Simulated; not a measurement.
The numbers below are computed, except where a source is named.
Question: The mean radii <r> (bohr) of the occupied orbitals of an atom or ion are listed with their occupations. Code: a radial shooting solver on a logarithmic mesh with Libxc functionals. Model: scalar-relativistic Kohn-Sham, LB94 model potential, spin-polarised, spherical densities, finite nucleus; Fermi nuclear charge, rms radius of each element as measured or else 0.836 A^(1/3) + 0.57 fm.

| orbital | occ. | <r> |
|---|---|---|
| 1s up | 1 | 0.01258 |
| 1s down | 1 | 0.01258 |
| 2s up | 1 | 0.05268 |
| 2s down | 1 | 0.05268 |
| 2p up | 3 | 0.04980 |
| 2p down | 3 | 0.04980 |
| 3s up | 1 | 0.1343 |
| 3s down | 1 | 0.1344 |
| 3p up | 3 | 0.1388 |
| 3p down | 3 | 0.1389 |
| 3d up | 5 | 0.1259 |
| 3d down | 5 | 0.1260 |
| 4s up | 1 | 0.2661 |
| 4s down | 1 | 0.2654 |
| 4p up | 3 | 0.2796 |

Name the element and its charge. Open shells, if any, are filled with parallel spins first.

Answer: Z = 97, berkelium, charge +64: Bk64+ in [Ar] 3d10 4s2 4p3. The 1s radius gives Z: for a bare nucleus <r> = (2 gamma + 1)/(2Z) with gamma = sqrt(1 - (Z/c)^2), 0.01244 bohr for Z = 97, and screening makes it slightly larger (0.01258 here). The occupations add up to 33, and the charge is Z minus that.

Time and hardware: the calculation behind this needed 0.21 s (wall time) on one thread (processor not recorded).
